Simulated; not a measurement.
Predict a relaxed structure of (Me2Al-mu-Cl)2 (C4H12Al2Cl2), charge 0, singlet, at r2SCAN-D4/def2-SVP.


```xyz
20

Al    0.263   -0.583   -1.528
C    -0.426    0.516   -2.976
C     1.218   -2.272   -1.649
Cl   -1.428   -0.820    0.067
Al   -0.260    0.579    1.530
C     0.426   -0.509    2.987
C    -1.219    2.268    1.636
Cl    1.436    0.808   -0.061
H     0.380    0.839   -3.657
H    -0.928    1.426   -2.609
H    -1.159   -0.037   -3.590
H     2.152   -2.168   -2.227
H     1.490   -2.671   -0.657
H     0.612   -3.043   -2.156
H    -0.381   -0.822    3.673
H     1.162    0.047    3.594
H     0.924   -1.425    2.628
H    -2.164    2.160    2.197
H    -0.625    3.039    2.157
H    -1.473    2.668    0.641
```
Point group D2h (tolerance 0.1 Å). This is one stationary point.

Time and hardware: the r2SCAN-D4/def2-SVP relaxation behind this (20 atoms in its input) took 11 s of wall time on one NVIDIA H100 GPU, with 2 threads of AMD EPYC 7R13. The host and GPU were shared, so the time is rough. The program was a development build.
